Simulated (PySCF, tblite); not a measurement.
C7H10F2O2.
Cartesian coordinates in Å at the GFN2-xTB level; atoms count from 1:
```xyz
21
C7H10F2O2 angstrom
F      3.1671    0.6274   -1.4920
C      2.9887    0.3933   -0.1626
F      4.1518   -0.1026    0.2777
O      2.0190   -0.5236    0.0522
C      0.7052   -0.0060    0.1077
C     -0.0015    0.0279   -1.2270
C     -1.4898    0.3178   -1.0399
C     -2.0857   -0.6300   -0.0032
C     -1.5276   -0.3236    1.3872
C     -0.0195   -0.2034    1.3672
O      0.5301    1.0465    0.9889
H      2.8010    1.3673    0.3240
H      0.1425   -0.9490   -1.6928
H      0.4660    0.7814   -1.8647
H     -1.9974    0.2005   -1.9979
H     -1.6203    1.3487   -0.7066
H     -1.8424   -1.6585   -0.2761
H     -3.1715   -0.5319    0.0162
H     -1.8124   -1.1067    2.0896
H     -1.9376    0.6217    1.7489
H      0.5256   -0.6803    2.1753
```

Jobs on this species (21 atoms, 86 electrons) with PySCF (density fitting) and tblite. Hardware of each: Intel Xeon Platinum 8259CL at 2.50 GHz, one thread (shared host). The host was shared with other jobs, so the times are rough.

```json
{"level and settings": "PBE0/pcSseg-1", "work": "shieldings, ring-centre shieldings, charges and field gradients", "basis functions": "237", "SCF cycles": "?", "wall time": "?"}
{"level and settings": "GFN2-xTB", "work": "L-BFGS relaxation", "basis functions": "–", "SCF cycles": "–", "wall time": "–"}
{"level and settings": "GFN2-xTB", "work": "Hessian by finite differences", "basis functions": "–", "SCF cycles": "–", "wall time": "–"}
```

**Question.** Fill in the missing figures.

**Answer.** 
- PBE0/pcSseg-1; shieldings, ring-centre shieldings, charges and field gradients: 68 s, 14 SCF cycles
